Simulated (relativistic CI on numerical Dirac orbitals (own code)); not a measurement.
Electric-dipole transitions in Fm²³⁺

Computed by Dirac-Coulomb-Breit CI, orbitals from a KLI potential per configuration, a model potential for QED, unscaled Slater integrals (own radial code, finite nucleus).

CI space (outside the closed core [Kr] 4d10): 4f¹⁴5s²5p⁶5d⁹, 4f¹⁴5s²5p⁶5d⁸5f, 4f¹⁴5s²5p⁵5d¹⁰, 4f¹⁴5s²5p⁶5d⁸6s, 4f¹⁴5s²5p⁶5d⁸5g, 4f¹⁴5s5p⁶5d¹⁰, 4f¹⁴5s²5p⁵5d⁹5f, 4f¹⁴5s²5p⁶5d⁸6p, 4f¹⁴5s²5p⁶5d⁷5f6s, 4f¹⁴5s²5p⁶5d⁷6s6p, 4f¹⁴5s²5p⁶5d⁸6d, 4f¹⁴5s²5p⁵5d⁹5g, 4f¹⁴5s5p⁶5d⁹5f, 4f¹⁴5s²5p⁵5d⁹6s, 4f¹⁴5s²5p⁶5d⁸7s, 4f¹⁴5s²5p⁶5d⁷5f5g, 4f¹⁴5s²5p⁶5d⁸6f, 4f¹⁴5s²5p⁶5d⁸7p, 4f¹⁴5s²5p⁶5d⁸7f, 4f¹⁴5s²5p⁵5d⁹6d, 4f¹⁴5s²5p⁶5d⁸8p, 4f¹³5s²5p⁶5d¹⁰, 4f¹⁴5s5p⁶5d⁸6s6p, 4f¹⁴5s²5p⁶5d⁷6s², 4f¹⁴5s²5p⁶5d⁶5f6s², 4f¹⁴5s²5p⁶5d⁶5g6s², 4f¹⁴5s²5p⁵5d⁷5f6s², 4f¹⁴5p⁶5d¹⁰6s, 4f¹⁴5p⁵5d¹⁰5f6s. Double excitations out of closed p, d and f shells are left out; levels of such configurations are missing from the list, as are those of other unlisted configurations, and high levels can miss mixing partners.

```csv
λ vac (Å),Lower,Upper,A (s⁻¹),gf,Branching (%)
43.440,4f¹⁴5s²5p⁶5d⁹ ²D5/2 [1],4f¹⁴5s²5p⁵5d⁹6s ²F°7/2 [175],1.26e+12,2.85e+00,98.7
50.780,4f¹⁴5s²5p⁶5d⁹ ²D3/2 [2],4f¹⁴5s²5p⁵5d¹⁰ ²P°1/2 [146],6.17e+12,4.77e+00,100.0
56.819,4f¹⁴5s²5p⁶5d⁹ ²D3/2 [2],4f¹⁴5s²5p⁶5d⁸6p ²F°5/2 [135],7.77e+11,2.26e+00,86.6
57.091,4f¹⁴5s²5p⁶5d⁹ ²D5/2 [1],4f¹⁴5s²5p⁶5d⁸6p ²D°5/2 [120],6.81e+11,2.00e+00,87.9
57.383,4f¹⁴5s²5p⁶5d⁹ ²D5/2 [1],4f¹⁴5s²5p⁶5d⁸6p ²D°5/2 [118],6.22e+11,1.84e+00,86.5
57.489,4f¹⁴5s²5p⁶5d⁹ ²D5/2 [1],4f¹⁴5s²5p⁶5d⁸6p ²F°7/2 [116],4.55e+11,1.81e+00,83.0
61.857,4f¹⁴5s²5p⁶5d⁹ ²D5/2 [1],4f¹⁴5s²5p⁶5d⁸6p ²F°7/2 [111],3.43e+12,1.57e+01,99.7
61.964,4f¹⁴5s²5p⁶5d⁹ ²D5/2 [1],4f¹⁴5s²5p⁶5d⁸6p ²P°3/2 [110],3.39e+12,7.81e+00,99.7
62.302,4f¹⁴5s²5p⁶5d⁹ ²D3/2 [2],4f¹⁴5s²5p⁶5d⁸6p ²D°3/2 [119],3.55e+12,8.26e+00,99.6
62.440,4f¹⁴5s²5p⁶5d⁹ ²D5/2 [1],4f¹⁴5s²5p⁶5d⁸6p ²D°5/2 [109],3.12e+12,1.10e+01,99.6
63.277,4f¹⁴5s²5p⁶5d⁹ ²D3/2 [2],4f¹⁴5s²5p⁶5d⁸6p ⁴G°5/2 [114],3.03e+12,1.09e+01,99.7
63.685,4f¹⁴5s²5p⁶5d⁹ ²D5/2 [1],4f¹⁴5s²5p⁶5d⁸6p ⁴D°5/2 [105],7.45e+11,2.72e+00,98.6
63.846,4f¹⁴5s²5p⁶5d⁹ ²D5/2 [1],4f¹⁴5s²5p⁶5d⁸6p ⁴G°7/2 [104],8.28e+11,4.05e+00,98.9
64.289,4f¹⁴5s²5p⁶5d⁹ ²D5/2 [1],4f¹⁴5s²5p⁶5d⁸5f ²P°3/2 [103],3.65e+12,9.05e+00,99.9
64.327,4f¹⁴5s²5p⁶5d⁹ ²D3/2 [2],4f¹⁴5s²5p⁶5d⁸5f ²F°5/2 [113],3.79e+12,1.41e+01,99.3
64.453,4f¹⁴5s²5p⁶5d⁹ ²D5/2 [1],4f¹⁴5s²5p⁶5d⁸5f ²F°7/2 [102],2.96e+12,1.47e+01,99.9
65.201,4f¹⁴5s²5p⁶5d⁹ ²D5/2 [1],4f¹⁴5s²5p⁶5d⁸5f ²D°5/2 [99],2.72e+12,1.04e+01,99.9
65.859,4f¹⁴5s²5p⁶5d⁹ ²D3/2 [2],4f¹⁴5s²5p⁶5d⁸5f ²D°3/2 [112],3.28e+12,8.54e+00,100.0
71.223,4f¹⁴5s²5p⁶5d⁹ ²D3/2 [2],4f¹⁴5s²5p⁶5d⁸5f ²P°1/2 [100],2.16e+12,3.28e+00,100.0
77.748,4f¹⁴5s²5p⁶5d⁸5f ²I°13/2 [11],4f¹⁴5s²5p⁵5d⁹5f ⁴H11/2 [349],7.16e+11,7.79e+00,45.6
78.125,4f¹⁴5s²5p⁶5d⁸5f ⁴I°15/2 [16],4f¹⁴5s²5p⁵5d⁹5f ⁴H13/2 [371],8.04e+11,1.03e+01,55.4
81.014,4f¹⁴5s²5p⁶5d⁸5f ²I°13/2 [11],4f¹⁴5s²5p⁶5d⁸5g ²I13/2 [293],3.15e+11,4.34e+00,32.7
81.528,4f¹⁴5s²5p⁶5d⁸5f ⁴H°11/2 [14],4f¹⁴5s²5p⁶5d⁸5g ²I13/2 [293],4.22e+11,5.88e+00,43.7
82.159,4f¹⁴5s²5p⁶5d⁸5f ⁴I°15/2 [16],4f¹⁴5s²5p⁶5d⁸5g ⁴I15/2 [292],3.36e+11,5.43e+00,35.4
82.776,4f¹⁴5s²5p⁶5d⁸5f ²I°13/2 [11],4f¹⁴5s²5p⁶5d⁸5g ²K15/2 [259],6.77e+11,1.11e+01,87.9
82.800,4f¹⁴5s²5p⁶5d⁸5f ⁴H°13/2 [20],4f¹⁴5s²5p⁶5d⁸5g ⁴I15/2 [292],5.59e+11,9.20e+00,59.0
83.693,4f¹⁴5s²5p⁶5d⁸5f ⁴G°11/2 [28],4f¹⁴5s²5p⁶5d⁸5g ⁴H13/2 [327],5.81e+11,8.54e+00,63.5
84.502,4f¹⁴5s²5p⁶5d⁸5f ⁴I°15/2 [16],4f¹⁴5s²5p⁶5d⁸5g ⁴K17/2 [250],7.39e+11,1.42e+01,100.0
168.48,4f¹⁴5s²5p⁶5d⁸6s ⁴F9/2 [4],4f¹⁴5s²5p⁶5d⁸6p ⁴F°9/2 [117],5.98e+10,2.54e+00,61.6
171.71,4f¹⁴5s²5p⁶5d⁸6s ⁴F9/2 [4],4f¹⁴5s²5p⁶5d⁸6p ⁴G°11/2 [115],9.54e+10,5.06e+00,100.0
```

Terms are leading LS components. Brackets give the number of a level in order of energy, since labels repeat. The list gives strong lines, with weight on those to low levels, without lines whose two gauges differ by over a factor of 2.5, among the lowest 400 of 6535 levels, so that lines to higher ones, which can be the strongest, are missing. Levels whose partners in the same complex of configurations lie outside the list can be far off, and so can their lines. Rates are taken at the computed energies, electric ones in the length gauge.

At this charge energies of transitions that change n are usually good to better than 1 %, and those within a shell (Δn = 0) to a few per cent.

LS names give the leading component of a level, which can be under half, so a name can repeat, a term be missing and a line seem to break the LS rules.

Cost: the run behind this took 10 s (wall time) on one thread of Arm Neoverse V2. The host was shared with other jobs, which can slow a run.
